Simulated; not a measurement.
Values are calculated unless marked as measured or tabulated.
Fl I, configuration [Rn] 5f14 6d10 7s2 7p1 7d1 (a chosen configuration; the ground configuration is not known).

Level of theory: Dirac Kohn-Sham, BLYP, spin-unpolarised, spherical densities, finite nucleus; open shells fill j = l - 1/2 first; Fermi nuclear charge, rms radius 6.1 fm (estimated from 0.836 A^(1/3) + 0.57 fm) (a radial shooting solver on a logarithmic mesh with Libxc functionals).

Energy parts (hartree):
| part | energy |
|---|---|
| total | -49747.8491 |
| kinetic | 72523.6153 |
| electron-nucleus | -139141.3372 |
| Hartree | 17601.2169 |
| exchange-correlation | -731.3441 |

Orbitals (lengths in bohr, moments of r in powers of bohr; r(90%) holds 90 % of the orbital's charge):
| orbital | occ. | eigenvalue (hartree) | r(90%) | <r^2> |
|---|---|---|---|---|
| 1s1/2 | 2 | -7384.275 | 0.0182 | 0.0001322 |
| 2s1/2 | 2 | -1513.720 | 0.0631 | 0.001869 |
| 2p1/2 | 2 | -1478.826 | 0.0528 | 0.001187 |
| 2p3/2 | 4 | -1037.257 | 0.0713 | 0.002335 |
| 3s1/2 | 2 | -407.3253 | 0.154 | 0.01242 |
| 3p1/2 | 2 | -389.4030 | 0.146 | 0.01077 |
| 3p3/2 | 4 | -282.3271 | 0.180 | 0.01674 |
| 3d3/2 | 4 | -253.4219 | 0.159 | 0.01222 |
| 3d5/2 | 6 | -235.5638 | 0.167 | 0.01373 |
| 4s1/2 | 2 | -117.4415 | 0.319 | 0.05586 |
| 4p1/2 | 2 | -108.4752 | 0.316 | 0.05390 |
| 4p3/2 | 4 | -77.79608 | 0.377 | 0.07781 |
| 4d3/2 | 4 | -63.68299 | 0.373 | 0.07359 |
| 4d5/2 | 6 | -58.83014 | 0.389 | 0.08030 |
| 4f5/2 | 6 | -40.33302 | 0.370 | 0.06831 |
| 4f7/2 | 8 | -38.89695 | 0.377 | 0.07124 |
| 5s1/2 | 2 | -31.08967 | 0.616 | 0.2147 |
| 5p1/2 | 2 | -27.01416 | 0.629 | 0.2214 |
| 5p3/2 | 4 | -18.11518 | 0.750 | 0.3156 |
| 5d3/2 | 4 | -12.13757 | 0.804 | 0.3532 |
| 5d5/2 | 6 | -10.89428 | 0.840 | 0.3857 |
| 5f5/2 | 6 | -3.80578 | 1.000 | 0.5153 |
| 5f7/2 | 8 | -3.53484 | 1.02 | 0.5402 |
| 6s1/2 | 2 | -6.00051 | 1.24 | 0.8746 |
| 6p1/2 | 2 | -4.48954 | 1.33 | 0.9878 |
| 6p3/2 | 4 | -2.55739 | 1.66 | 1.524 |
| 6d3/2 | 4 | -0.81786 | 2.21 | 2.534 |
| 6d5/2 | 6 | -0.65905 | 2.39 | 2.947 |
| 7s1/2 | 2 | -0.66055 | 3.13 | 5.274 |
| 7p1/2 | 1 | -0.33954 | 3.91 | 7.922 |
| 7p3/2 | 0 | -0.17288 | 5.48 | 15.31 |
| 7d3/2 | 1 | -0.02060 | 15.1 | 110.7 |
| 7d5/2 | 0 | -0.01929 | 15.7 | 120.7 |

The highest occupied level is 7d3/2 at -0.560 eV. The configuration is held as typed, so some empty levels lie below it. The density falls to 0.001 e/bohr^3 at r = 4.23 bohr. Summed over all electrons, <r^2> = 182.7 bohr^2, which gives a Langevin (diamagnetic) susceptibility term of -145 x 10^-6 cm^3/mol.

Time and hardware: the calculation behind this took 0.27 s of wall time on one thread (processor not recorded).
